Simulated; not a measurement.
Calculated with an electronic-structure code (gas phase, PBE0-D4/def2-TZVP geometries, no zero-point term in ΔE). CBS: MP2 limit from def2 TZ/QZ plus the TZ coupled-cluster correction, frozen cores. Functionals use def2-TZVPP. For Ge outer-core shells are correlated without core-valence functions, which leaves a few kJ/mol of doubt a bond. Scalar relativity is left out up to krypton. One conformer a species, not always the lowest.

Reaction (formal exchange of groups at a Ge–C bond): `N=[C](Cl)[GeH3]` + `CNCO` → `OC[NH][GeH3]` + `CC(=N)Cl`

```tsv
level	ΔE (eV)
PBE-D4	-0.78
r2SCAN-D4	-0.86
PBE0	-0.80
CCSD/CBS(def2)	-0.83
```

(1) What does CCSD(T)/CBS give? (An estimate is asked.)

Largest T1 diagnostic among the species: 0.013.

## Answers

(1) The program gave: -0.83 eV. The listed levels differ from it by 0.05, -0.03, 0.03, 0.00 eV.

CCSD(T)/CBS has its own doubt, a few kJ/mol and more with outer-core shells, so smaller differences from it don't rank the levels.

Wall times of runs on species here (8 to 11 atoms): PBE-D4/def2-TZVPP single point (4 runs), 1.4 to 3 s each; CCSD(T)/def2-TZVPP single point (4 runs), 40 s to 3.1 min each. They ran on 2 to 4 threads of various Arm Neoverse and Intel Xeon processors. The hosts were shared, and the program was a development build.
